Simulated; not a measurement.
Neutral nobelium, [Rn] 5f14 7s2. Method: non-relativistic Kohn-Sham, LDA (Slater exchange, Perdew-Wang correlation), spin-polarised, spherical densities, point nucleus; computed with a radial shooting solver on a logarithmic mesh with Libxc functionals. Every spin shell is full or empty, so the densities are truly spherical. Functionals are evaluated on that one density, not self-consistently. Rank these exchange functionals by their error against the exact value of the orbitals, and give that value: LDA, B88, PBEsol, revPBE, RPBE, PW91, WC, SOGGA, B86b, G96, SCAN, r2SCAN, Tao-Mo, TASK.

Answer. Exact: -511.608 hartree. From best to worst, with 100 (|E| - |E exact|)/|E exact| (equal figures are ties): SCAN +0.03, B86b +0.03, PW91 +0.08, B88 +0.10, RPBE -0.19, r2SCAN -0.21, revPBE -0.21, WC -0.51, G96 +0.52, Tao-Mo -0.78, PBEsol -1.58, SOGGA -1.58, TASK -1.63, LDA -3.35.

Cost: the run behind this took 0.38 s (wall time) on one thread (processor not recorded).
